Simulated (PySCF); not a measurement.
## Ionisation energy of U⁷⁷⁺ by level of theory

U⁷⁷⁺ [Ne] 3s2 3p3 (4S) → U⁷⁸⁺ [Ne] 3s2 3p2 (3P), as a difference of total energies. All numbers are calculated (PySCF 2.14, the non-relativistic Hamiltonian (point nucleus), in an uncontracted even-tempered set (16 s from 27 bohr⁻², ratio 2.5; 10 p from 36 bohr⁻², ratio 2.5; 4 d from 130 bohr⁻², ratio 2.7; 4 f from 200 bohr⁻², ratio 2.7)). Correlated levels: outer shells: 1s2 frozen; virtual orbitals above 40 to 60 times the deepest correlated orbital energy dropped. The calculations carry no spin-orbit coupling.

```tsv
method	ionisation energy (eV)
UHF	9952.1
MP2 (outer shells)	9951.8
SCS-MP2 (outer shells)	9951.4
CCSD (outer shells)	9951.0
CCSD(T) (outer shells)	9951.0
```

Spin-orbit coupling is strong in these open shells (close to jj coupling). The scalar numbers leave it out and a first-order estimate fails, so it can dominate the gap to the real levels.

The ground level that NIST lists for one species does not belong to the high-spin term computed here, so part of any gap is the choice of state.

All relativistic terms are absent from these numbers, so their closeness to the reference says little about the methods.

For comparison: 10200 ± 120 eV (theoretical estimate listed by NIST; NIST Atomic Spectra Database, ionization energies).
